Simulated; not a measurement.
Values are calculated unless marked as measured or tabulated.
All-electron atom: Es3+ in [Rn] 5f10. Code: a radial shooting solver on a logarithmic mesh with Libxc functionals. Model: Dirac Kohn-Sham, PW91, spin-unpolarised, spherical densities, point nucleus; open shells fill j = l - 1/2 first.

Spin-orbit splittings of the eigenvalues, e(l+1/2) - e(l-1/2), with zeta = 2 splitting/(2l+1) and mean radii in bohr:

| shell | occ. | splitting (eV) | zeta (eV) | <r> j=l-1/2 | <r> j=l+1/2 |
|---|---|---|---|---|---|
| 2p | 6 | 5559 | 3706 | 0.04023 | 0.05148 |
| 3p | 6 | 1306 | 870.4 | 0.1228 | 0.1430 |
| 3d | 10 | 252.3 | 100.9 | 0.1227 | 0.1285 |
| 4p | 6 | 352.8 | 235.2 | 0.2808 | 0.3193 |
| 4d | 10 | 62.86 | 25.14 | 0.3133 | 0.3243 |
| 4f | 14 | 17.35 | 4.956 | 0.3076 | 0.3129 |
| 5p | 6 | 90.62 | 60.41 | 0.5961 | 0.6771 |
| 5d | 10 | 13.44 | 5.375 | 0.7417 | 0.7693 |
| 5f | 10 | 1.901 | 0.5430 | 1.081 | 1.113 |
| 6p | 6 | 14.76 | 9.837 | 1.400 | 1.644 |

Timing: the calculation behind this took 0.3 s (wall time) on one thread (processor not recorded).
